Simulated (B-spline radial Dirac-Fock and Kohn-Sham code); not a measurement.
X-ray lines that fill the 3d3/2 vacancy in Cm

System: neutral curium in the configuration [Rn] 5f5 6d3 7s2 (an excited configuration).

The run's input, task.json:

```json
{"items": [{
  "Z": 96,
  "q": 0,
  "cfg": [[1, 0, 2], [2, 0, 2], [2, 1, 6], [3, 0, 2], [3, 1, 6], [3, 2, 10], [4, 0, 2], [4, 1, 6], [4, 2, 10], [4, 3, 14], [5, 0, 2], [5, 1, 6], [5, 2, 10], [5, 3, 5], [6, 0, 2], [6, 1, 6], [6, 2, 3], [7, 0, 2]],
  "A": 247,
  "rrms": 5.8153,
  "do": ["binding", "quiet", "decay"],
  "holes": ["K", "L1", "L2", "L3", "M1", "M2", "M3", "M4", "M5", "N1", "N2", "N3", "N4", "N5", "N6", "N7"]
}]}
```

Launch: `python xray_run.py task.json out`

Level of theory: independent-particle rates on relativistic LDA orbitals of the hole state (multipoles up to L = 3, Coulomb Auger matrix elements, transition energies from Dirac-Fock); a radial B-spline solver.

```
 line  multipole  energy (eV)  width (meV)  share (%)
M4-N2         E1       2718.1         9.45       3.96
M4-N3         E1       3013.6        0.781      0.327
M4-N6         E1       3738.9          217       90.7
M4-O2         E1       3913.5         2.27      0.952
M4-O3         E1       3986.3        0.190     0.0796
M4-P2         E1       4202.6        0.435      0.182
M4-O6         E1       4229.3         8.96       3.75
```

The listed lines hold 99.9 % of the radiative rate. The radiative width is 0.239 eV in the length form and 0.241 eV in the velocity form; the two differ because the transition energies are not eigenvalue differences of the potential that gave the orbitals.

Values without a named source are computed, but for edge energies of neutral atoms, which are taken from tables.
